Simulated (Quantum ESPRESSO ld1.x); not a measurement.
All-electron atom: Np54+ in [Kr] 4d3. All-electron calculation, Dirac Kohn-Sham, LDA (Slater exchange, Perdew-Zunger correlation), spin-unpolarised, spherical densities, point nucleus; open shells are shared between the two j in proportion to 2j + 1. Program: ld1.x of Quantum ESPRESSO 7.5. Some entries of the table are withheld. Estimate them.

| orbital | occ. | eigenvalue (eV) | <1/r> (bohr^-1) | <r^2> (bohr^2) |
|---|---|---|---|---|
| 1s1/2 | 2 | -121766 | 125.4 | (1) |
| 2s1/2 | 2 | -25196.8 | 31.78 | 0.003726 |
| 2p1/2 | 2 | -24412.0 | 31.66 | 0.002563 |
| 2p3/2 | 4 | -20369.5 | 23.09 | 0.003721 |
| 3s1/2 | 2 | -8454.64 | 11.69 | 0.02360 |
| 3p1/2 | 2 | -8108.04 | 11.57 | (2) |
| 3p3/2 | 4 | -7147.12 | 9.313 | (3) |
| 3d3/2 | 4 | -6616.04 | 9.195 | 0.01998 |
| 3d5/2 | 6 | -6420.38 | 8.746 | 0.02147 |
| 4s1/2 | 2 | (4) | 5.522 | 0.09422 |
| 4p1/2 | 2 | -3775.77 | 5.435 | 0.09176 |
| 4p3/2 | 4 | -3458.19 | 4.651 | 0.1092 |
| 4d3/2 | 1.2 | -3225.43 | 4.532 | 0.1010 |
| 4d5/2 | 1.8 | -3160.62 | 4.374 | 0.1057 |

Answer. 
(1) 1s1/2 <r^2> (bohr^2): 0.0002537
(2) 3p1/2 <r^2> (bohr^2): 0.02114
(3) 3p3/2 <r^2> (bohr^2): 0.02683
(4) 4s1/2 eigenvalue (eV): -3929.91

The calculation behind this took 1.6 s of wall time on one thread (processor not recorded).
